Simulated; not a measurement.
Question: Coulomb parameter of the 4f shell of the erbium ion Er2+ in the model configuration [Xe] 4f11 5d1, as a second difference U = [E(n + 0.5) + E(n - 0.5) - 2 E(n)] / (0.5)^2 with all orbitals relaxed. "Bare": the charge of the atom changes with n. "Screened": the 5d shell takes up the change at fixed total charge, which measures U(4f,4f) + U(5d,5d) - 2 U(4f,5d). Calculated with a radial shooting solver on a logarithmic mesh with Libxc functionals: scalar-relativistic Kohn-Sham, LDA (Slater exchange, Perdew-Wang correlation), spin-unpolarised, spherical densities, point nucleus. Estimate both.

Answer: U(bare) = 17.601 eV, U(screened by 5d) = 5.149 eV, against the Slater integral F0(4f,4f) = 32.992 eV with frozen orbitals.

Run times: 5 timed runs behind this needed 0.22 to 0.25 s of wall time each (median 0.23 s), on one thread (processor not recorded).
